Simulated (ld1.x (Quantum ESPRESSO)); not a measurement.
# Building the PAW potential for Ni (PBE, scalar-relativistic).

ld1.x (Quantum ESPRESSO) 7.5 input, shortened:

```
&input
   title='Ni', zed=28., rel=1, dft='PBE', iswitch=3,
   config='[Ar] 3d9 4s1 4p0'
 /
 &inputp
   pseudotype=3, lpaw=.true., tm=.true., lloc=-1, rcloc=0.85,
   nlcc=.true., new_core_ps=.true., rcore=0.85,
   which_augfun='PSQ', rmatch_augfun_nc=.true.
 /
6
3S  1  0   2.00   0.00  1.00  1.15  0.0
4S  2  0   1.00   0.00  1.00  1.15  0.0
3P  2  1   6.00   0.00  1.25  1.35  0.0
4P  3  1   0.00   0.00  1.25  1.35  0.0
3D  3  2   9.00   0.00  1.05  1.20  0.0
3D  3  2   0.00   2.00  1.05  1.20  0.0
 &test
   configts(1)='3s2 3p6 3d9 4s1 4p0'
 /
```

Calculated quality:

```
Largest excitation error                  : +133 meV (all-electron minus pseudo) for 3s1 3p6 3d8 4s2 4p0, out of 7 test configurations
Lowest eigenvalue of the overlap operator : -0.86 (p channel); it is negative, so in a basis up to 400 Ry S is not positive definite and the file is unfit for use
Density cutoff estimated by the generator : 8622 Ry
```

The ghost test of this file was not conclusive. Its overlap operator is not positive definite in a basis up to 400 Ry (lowest eigenvalue p -0.86), so the file is unfit for use: the generalised eigenproblem breaks down once the basis is large enough, and its test numbers describe a broken file.

Generation and tests took about 2.4 s on one core of a shared server CPU.
